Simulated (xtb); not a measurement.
C4H5O2, doublet, at a GFN2-xTB geometry. Base run: xtb 6.7.1 with GFN1-xTB.

xtb was given this input:
```
$ xtb mol.xyz --gfn 1 --chrg 0 --uhf 1 --json

# file mol.xyz
11

C      1.36182315     0.52551447     0.45916404
C      0.70063296    -0.10666471    -0.73272174
O      1.27393566    -0.36182335    -1.76372116
C     -0.74481166    -0.41494366    -0.57886742
C     -1.50054092    -0.19828021     0.47260859
O     -1.29395766     0.32130308     1.67269156
H      0.86364187     1.46151697     0.70098248
H      2.41114571     0.70874474     0.24322265
H      1.26937993    -0.13152612     1.32085618
H     -1.18166247    -0.86775905    -1.45663885
H     -2.10495020     0.31943035     2.19871356
```

Variants of this job, named by their change:

```json
[
 {"change": "base", "ΔE vs base (eV)": "0.00", "SCF cycles": "11", "dipole (D)": "5.81"},
 {"change": "charge = -1; multiplicity = 1", "ΔE vs base (eV)": "-6.32", "SCF cycles": "10", "dipole (D)": "-"},
 {"change": "charge = 0; multiplicity = 4", "ΔE vs base (eV)": "4.33", "SCF cycles": "19", "dipole (D)": "5.72"},
 {"change": "charge = 2; multiplicity = 2", "ΔE vs base (eV)": "35.88", "SCF cycles": "16", "dipole (D)": "-"},
 {"change": "charge = 1; multiplicity = 3", "ΔE vs base (eV)": "15.55", "SCF cycles": "15", "dipole (D)": "-"},
 {"change": "charge = 1; multiplicity = 1", "ΔE vs base (eV)": "13.67", "SCF cycles": "12", "dipole (D)": "-"},
 {"change": "charge = 0; multiplicity = 6", "ΔE vs base (eV)": "11.69", "SCF cycles": "10", "dipole (D)": "5.06"}
]
```

All states are at the same geometry, so the differences are vertical. In GFN-xTB differences between charges lack an empirical shift and aren't ionisation energies, and spin states lack spin polarisation.
